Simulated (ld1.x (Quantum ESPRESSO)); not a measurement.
## Pseudopotential generation for bromine: RRKJ, LDA (PZ), fully relativistic.

bromine, norm-conserving RRKJ (Kleinman–Bylander form), made with ld1.x (Quantum ESPRESSO) 7.5 (LDA (PZ), fully relativistic). Core [Ne], reference 3s2 3p6 3d10 4s2 4p5. Waves: 3s (bound): rc 0.55 bohr; 3p (bound): rc 0.65 bohr; 3d (bound): rc 0.95 bohr. Local part: the d channel. Core correction: a·sin(br)/r model core inside 0.50 bohr. rho0 = 0.01.

Open shells are filled in proportion to 2j + 1 (rel_dist='average').

Occupied shells without a wave of their own: 4p, 4s. They enter only through the test configuration that unscreens the potential, and ld1.x also counts them in the model core charge.

All-electron outer shells of the reference configuration (LDA (PZ), scalar-relativistic, ld1.x):

```tsv
shell	level (eV)	outermost node (bohr)	outermost maximum (bohr)
2s	-1730.55	0.06	0.16
2p	-1527.86	–	0.13
3s	-237.20	0.23	0.48
3p	-173.21	0.21	0.48
3d	-67.00	–	0.43
4s	-20.32	0.67	1.41
4p	-8.01	0.70	1.66
```

Calculated quality:

- Largest excitation error: +3062 meV (all-electron minus pseudo) for 3s2 3p6 3d10 4s2 4p2, out of 7 test configurations

A Bessel basis up to 400 Ry misses an occupied level by 0.03 Ry, so cutoffs and ghosts were not judged. The potential misses its own reference levels by up to 1.2 eV, so it is not fit for use. ld1.x takes every shell without a wave as core, so the model core holds the 4p, 4s electrons as well and exchange and correlation see them twice. This cancels in the reference configuration, but the file is broken for other ones, and its errors say nothing about a proper core correction.

Generation and tests took about 2.6 s on one core of a shared server CPU.
